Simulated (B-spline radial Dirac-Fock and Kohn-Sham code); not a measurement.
**Elastic and transport cross sections of polonium for positrons**

Model: relativistic (Dirac) partial waves in the static field of the Dirac-Fock atom, without polarisation or absorption potentials. Program: an atomic code on a B-spline grid. σ_tr1 and σ_tr2 weight the cross section with 1 − P₁ and 1 − P₂ of cos θ; "backward" is the share scattered beyond 90°.

```tsv
energy (eV)	σ (a₀²)	σ_tr1 (a₀²)	σ_tr2 (a₀²)	σ/σ_tr1	backward (%)
421	14.8	1.90	3.40	7.78	3.4
455	14.4	1.79	3.21	8.02	3.3
1040	10.3	0.895	1.68	11.5	2.1
2480	6.95	0.398	0.776	17.5	1.2
2600	?	?	?	?	?
2700	6.68	0.366	0.716	18.3	1.2
3480	5.90	0.284	0.563	20.8	1.0
4410	5.23	0.223	0.447	23.5	0.86
5410	4.71	0.179	0.365	26.2	0.74
7240	4.03	0.130	0.270	31.0	0.59
15200	2.66	0.0534	0.117	49.9	0.31
17600	2.44	0.0443	0.0979	55.2	0.27
39200	1.52	0.0150	0.0351	101	0.12
74600	1.03	0.00589	0.0144	175	0.055
77000	1.01	0.00562	0.0137	180	0.053
145000	0.706	0.00215	0.00548	328	0.023
```

Problem. Fill in the row for 2.6 keV.

Solution. σ = 6.80 a₀², σ_tr1 = 0.380 a₀², σ_tr2 = 0.742 a₀², σ/σ_tr1 = 17.9, backward 1.2 %. The ratio σ/σ_tr1 is roughly the number of elastic collisions that randomise the direction.

Values without a named source are computed, but for edge energies of neutral atoms, which are taken from tables.
